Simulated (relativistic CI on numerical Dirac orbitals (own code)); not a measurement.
## Cm LXXVII: q coefficients and field-shift factors

Calculated at this level of theory: Dirac-Coulomb-Breit CI, KLI orbitals optimised for each configuration, derivatives by finite differences, unscaled Slater integrals, QED left out (own radial code, finite nucleus).

CI space (outside the closed core [Ne]): 3s2.3p6.3d2, 3s2.3p5.3d3, 3s.3p6.3d3, 3s2.3p6.3d.4s, 3s2.3p6.3d.4p, 3s2.3p6.4s2. Double excitations out of closed p, d and f shells are left out; levels of such configurations are missing from the list, as are those of other unlisted configurations, and high levels can miss mixing partners.

With x = (α/α₀)² − 1 an excitation energy changes as ω = ω₀ + qx; K = 2q/ω₀ is the relative enhancement. Terms are leading LS components, so labels can repeat. The field-shift factor is F = δν/δ⟨r²⟩ for the transition from the lowest level.

Lowest level 3s2.3p6.3d2 3F_2.

```csv
Level,ω₀ (cm⁻¹),q (cm⁻¹),K,F (GHz/fm²)
3s2.3p6.3d2 3P_0,288576,37340,0.259,6.78
3s2.3p6.3d2 3F_3,2009641,2.125e+06,2.12,190
3s2.3p6.3d2 3P_2,2128935,2.129e+06,2,188
3s2.3p6.3d2 1G_4,2164677,2.116e+06,1.95,192
3s2.3p6.3d2 3P_1,2195470,2.152e+06,1.96,189
3s2.3p5.3d3 3D°_2,3150413,336100,0.213,161
3s2.3p5.3d3 3P°_1,3231896,365000,0.226,164
3s2.3p5.3d3 3P°_0,3260474,353800,0.217,164
3s2.3p5.3d3 3F°_3,3261171,325000,0.199,162
3s2.3p6.3d2 3F_4,4108165,4.249e+06,2.07,379
3s2.3p6.3d2 1D_2,4215594,4.27e+06,2.03,378
3s2.3p6.3d2 1S_0,4496481,4.282e+06,1.9,388
3s2.3p5.3d3 5F°_3,5047656,2.445e+06,0.969,348
3s2.3p5.3d3 5G°_4,5109404,2.434e+06,0.953,349
3s2.3p5.3d3 5S°_2,5131636,2.448e+06,0.954,348
3s2.3p5.3d3 5D°_2,5177954,2.465e+06,0.952,350
3s2.3p5.3d3 3H°_6,5183796,2.385e+06,0.92,348
3s2.3p5.3d3 5D°_1,5188403,2.458e+06,0.948,346
3s2.3p5.3d3 3G°_5,5194523,2.411e+06,0.928,349
3s2.3p5.3d3 3G°_3,5214099,2.438e+06,0.935,349
3s2.3p5.3d3 5D°_0,5216402,2.453e+06,0.941,348
3s2.3p5.3d3 3F°_4,5218504,2.424e+06,0.929,350
3s2.3p5.3d3 3G°_4,5287806,2.425e+06,0.917,351
```

At this charge energies of transitions that change n are usually good to better than 1 %, and those within a shell (Δn = 0) to a few per cent.
